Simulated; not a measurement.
Consider the atomization: `C=C1C=C([SiH3])O1` → 4 C• + 6 H• + O• + Si•.

Computed with an electronic-structure code on PBE0-D4/def2-TZVP structures; ΔE is electronic, products minus reactants. CCSD(T)/CBS is the MP2 limit (def2-TZVPP, def2-QZVPP) plus CCSD(T) − MP2 in def2-TZVPP, frozen cores. This one scheme is used for every species, atoms too. Functionals use def2-TZVPP. B3LYP here is the variant with VWN-RPA as its local correlation; programs differ in this. Open shells (•) are unrestricted, without spin–orbit coupling. Spin–orbit coupling would lower the free atoms: a little for C, O, Si.

`C=C1C=C([SiH3])O1`:

Z-matrix (Å, degrees):
```
C
C 1 1.459
C 1 1.929 2 44.2
O 1 1.412 2 91.3 3 -0.0
C 1 1.319 2 142.4 3 180.0
H 2 1.076 1 136.5 3 180.0
Si 3 1.861 1 170.8 2 179.8
H 5 1.081 1 120.0 2 0.0
H 5 1.082 1 120.6 2 180.0
H 7 1.484 3 109.9 1 59.9
H 7 1.483 3 106.8 1 179.7
H 7 1.484 3 109.9 1 -60.4
```

```tsv
level	ΔE (kcal/mol)	difference from CCSD(T)/CBS
PBE-D4	1201.3	40.3
r2SCAN-D4	1169.9	8.9
PBE0-D4	1173.3	12.3
B3LYP-D4	1163.2	2.2
ωB97X-V	1165.6	4.6
ωB97M-V	1166.2	5.2
B2PLYP	1151.6	-9.4
PBE	1195.2	34.2
r2SCAN	1168.4	7.4
PBE0	1168.1	7.1
B3LYP	1153.4	-7.6
HF/def2-TZVPP	830.4	-330.6
MP2/def2-TZVPP	1156.4	-4.6
SCS-MP2/def2-TZVPP	1146.3	-14.7
CCSD/def2-TZVPP	1107.8	-53.2
CCSD(T)/def2-TZVPP	1130.4	-30.6
HF/def2-QZVPP	831.9	-329.1
MP2/def2-QZVPP	1174.6	13.6
SCS-MP2/def2-QZVPP	1166.6	5.6
HF/CBS(def2)	832.1	-328.9
MP2/CBS(def2)	1187.1	26.1
CCSD/CBS(def2)	1138.5	-22.5
CCSD(T)/CBS	1161.0	0
```

Largest T1 diagnostic among the species: 0.014.

In def2-TZVPP, CCSD(T) changes the Hartree–Fock value by +300.0 kcal/mol (the triples alone add +22.6 kcal/mol) and MP2 changes it by +326.1 kcal/mol; breaking electron pairs costs correlation energy, which Hartree–Fock lacks. From PBE to PBE0 (25 % exact exchange), in def2-TZVPP and without D4, ΔE moves by −27.1 kcal/mol: exact exchange takes away binding that semilocal exchange gives to molecules.

For atomizations the MP2-based limit and the directly extrapolated one differ by several kJ/mol either way, and by 10 to 25 for some Ge, Se and Sn compounds, so smaller differences from it don't rank the levels.

Wall-clock times of runs on species here (12 atoms): PBE-D4/def2-TZVPP single point, 3.4 s; B3LYP-D4/def2-TZVPP single point, 7 s; r2SCAN-D4/def2-TZVPP single point, 7 s; wB97M-V/def2-TZVPP single point, 15 s; PBE0-D4/def2-TZVP relaxation, 36 s; CCSD(T)/def2-TZVPP single point, 5.6 min. They ran on 4 threads of Arm Neoverse V1. The hosts were shared with other jobs. The program was a development build.
